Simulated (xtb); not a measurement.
HOSi, charge +3, singlet, geometry from GFN2-xTB of the parent state (a state made from the parent by changing its charge); GFN2-xTB (xtb).

Input for xtb:
```
$ xtb mol.xyz --gfn 2 --chrg 3 --uhf 0 --json

# file mol.xyz
3

O     -0.00000000    -0.00000000    -1.02917939
Si     0.00000000     0.00000000     0.45228432
H      0.00000000     0.00000000     1.90145462
```

The log (banner, timings and long lists left out):

```
   ID    Z sym.   atoms
    1    8 O      1
    2   14 Si     2
    3    1 H      3

           -------------------------------------------------
          |                Calculation Setup                |
           -------------------------------------------------

           -------------------------------------------------
          |                 G F N 2 - x T B                 |
           -------------------------------------------------

          ...................................................
          :                      SETUP                      :
          :.................................................:
          :  # basis functions                  15          :
          :  # atomic orbitals                  14          :
          :  # shells                            6          :
          :  # electrons                         8          :
          :  max. iterations                   250          :
          :  Hamiltonian                  GFN2-xTB          :
          :  restarted?                      false          :
          :  GBSA solvation                  false          :
          :  PC potential                    false          :
          :  electronic temp.          300.0000000     K    :
          :  accuracy                    1.0000000          :
          :  -> integral cutoff          0.2500000E+02      :
          :  -> integral neglect         0.1000000E-07      :
          :  -> SCF convergence          0.1000000E-05 Eh   :
          :  -> wf. convergence          0.1000000E-03 e    :
          :  Broyden damping             0.4000000          :
          :  net charge                          3          :
          :  unpaired electrons                  0          :
          ...................................................

 iter      E             dE          RMSdq      gap      omega  full diag
   1     -3.5801349 -0.358013E+01  0.273E+01    1.27       0.0  T
   2     -3.6635499 -0.834149E-01  0.158E+01    0.73       1.0  T
   3     -3.6443927  0.191571E-01  0.554E+00    0.67       1.0  T
   4     -3.5759142  0.684786E-01  0.578E+00    1.48       1.0  T
   5     -3.6783338 -0.102420E+00  0.112E+00    1.04       1.0  T
   6     -3.6758368  0.249699E-02  0.186E+00    0.96       1.0  T
   7     -3.6783982 -0.256139E-02  0.112E+00    1.08       1.0  T
   8     -3.6815888 -0.319061E-02  0.268E-01    1.24       1.0  T
   9     -3.6813821  0.206767E-03  0.345E-01    1.25       1.0  T
  10     -3.6815783 -0.196217E-03  0.145E-01    1.23       1.0  T
  11     -3.6816313 -0.530259E-04  0.436E-02    1.23       1.3  T
  12     -3.6816340 -0.267606E-05  0.188E-02    1.23       3.1  T
  13     -3.6816344 -0.446647E-06  0.252E-03    1.23      22.9  T
  14     -3.6816344 -0.100099E-07  0.168E-03    1.23      34.5  T
  15     -3.6816344 -0.787956E-08  0.222E-04    1.23     259.9  T
  16     -3.6816344 -0.219815E-10  0.273E-05    1.23    2114.2  T

   *** convergence criteria satisfied after 16 iterations ***

         :::::::::::::::::::::::::::::::::::::::::::::::::::::
         ::                     SUMMARY                     ::
         :::::::::::::::::::::::::::::::::::::::::::::::::::::
         :: total energy              -3.626035037897 Eh    ::
         :: gradient norm              0.129578114680 Eh/a0 ::
         :: HOMO-LUMO gap              1.227439763285 eV    ::
         ::.................................................::
         :: SCC energy                -3.681634448129 Eh    ::
         :: -> isotropic ES            1.369455275927 Eh    ::
         :: -> anisotropic ES         -0.064101674791 Eh    ::
         :: -> anisotropic XC         -0.033388907270 Eh    ::
         :: -> dispersion             -0.000292163252 Eh    ::
         :: repulsion energy           0.055599410231 Eh    ::
         :: add. restraining           0.000000000000 Eh    ::
         :: total charge               3.000000000098 e     ::
         :::::::::::::::::::::::::::::::::::::::::::::::::::::

           -------------------------------------------------
          |                Property Printout                |
           -------------------------------------------------

    * Orbital Energies and Occupations

         #    Occupation            Energy/Eh            Energy/eV
      -------------------------------------------------------------
         1        2.0000           -1.8023905             -49.0455
         2        2.0000           -1.5439572             -42.0132
         3        2.0000           -1.5043802             -40.9363
         4        2.0000           -1.5043802             -40.9363 (HOMO)
         5                         -1.4592726             -39.7088 (LUMO)
         6                         -1.2399470             -33.7407
         7                         -1.2399470             -33.7407
         8                         -1.1659425             -31.7269
         9                         -1.0198218             -27.7508
        10                         -1.0198218             -27.7508
        11                         -0.9258092             -25.1925
        12                         -0.9258092             -25.1925
        13                         -0.4896041             -13.3228
        14                          0.6095631              16.5871
      -------------------------------------------------------------
                  HL-Gap            0.0451076 Eh            1.2274 eV
             Fermi-level           -1.4815097 Eh          -40.3139 eV

     #   Z          covCN         q      C6AA      α(0)
     1   8 O        0.771     0.988     6.612     3.446
     2  14 Si       1.693     1.248   150.362    26.068
     3   1 H        0.922     0.764     0.147     0.600

 Mol. C6AA /au·bohr⁶  :        224.876552
 Mol. C8AA /au·bohr⁸  :      13343.531054
 Mol. α(0) /au        :         30.114121

Wiberg/Mayer (AO) data.
largest (>0.10) Wiberg bond orders for each atom

 ---------------------------------------------------------------------------
     #   Z sym  total        # sym  WBO       # sym  WBO       # sym  WBO
 ---------------------------------------------------------------------------
     1   8 O    2.565 --     2 Si   2.437     3 H    0.128
     2  14 Si   2.726 --     1 O    2.437     3 H    0.288
     3   1 H    0.416 --     2 Si   0.288     1 O    0.128
 ---------------------------------------------------------------------------

Topologies differ in total number of bonds
Writing topology from bond orders to xtbtopo.mol

molecular dipole:
                 x           y           z       tot (Debye)
 q only:        0.000       0.000       1.891
   full:       -0.000       0.000       2.639       6.709
molecular quadrupole (traceless):
                xx          xy          yy          xz          yz          zz
 q only:       -7.256       0.000      -7.256       0.000       0.000      14.513
  q+dip:       -9.990       0.000      -9.990       0.000      -0.000      19.979
   full:       -8.499       0.000      -8.499       0.000      -0.000      16.998

           -------------------------------------------------
          | TOTAL ENERGY               -3.626035037897 Eh   |
          | GRADIENT NORM               0.129578114680 Eh/α |
          | HOMO-LUMO GAP               1.227439763285 eV   |
           -------------------------------------------------

normal termination of xtb
```
